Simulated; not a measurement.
The gradient vanishes at this geometry of Ti(OH)4 (point group Cs).

```xyz
9

Ti    -0.0820     0.0000    -0.0897
O     -0.1089     0.0000     1.7302
H     -0.8223     0.0000     2.3843
O      1.6680     0.0000    -0.5839
H      2.4443     0.0000    -0.0024
O     -0.9675     1.4595    -0.7352
H     -0.5822     2.3140    -0.9841
O     -0.9675    -1.4595    -0.7352
H     -0.5822    -2.3140    -0.9841
```
Charge 0, spin multiplicity 1.

Is this stationary point a minimum or a saddle point for PBE/def2-TZVP, restricted? Give the evidence from the Hessian.

First-order saddle, 151i cm⁻¹. Modes (cm⁻¹): 151i, 120, 155, 171, 192, 213, 217, 249, 284, 395, 446, 448, 485, 671, 737, 748, 750, 3762, 3762, 3767, 3790. The lowest imaginary mode moves mainly H3. Stepping along it and relaxing lowers the energy by 1.21 kJ/mol: the bonds are kept, in a shape that is tetrahedral (that point against this one: another conformation, H–O–Ti–O torsions 4/6/7/56/62/111° against 0/24/58/94°), and the point group is then C1 (minimum). Another start of this set ends 2.12 kJ/mol lower than the final point (tetrahedral; that end against this one: another conformation, H–O–Ti–O torsions 14/15/105° against 4/6/7/56/62/111°; S4).
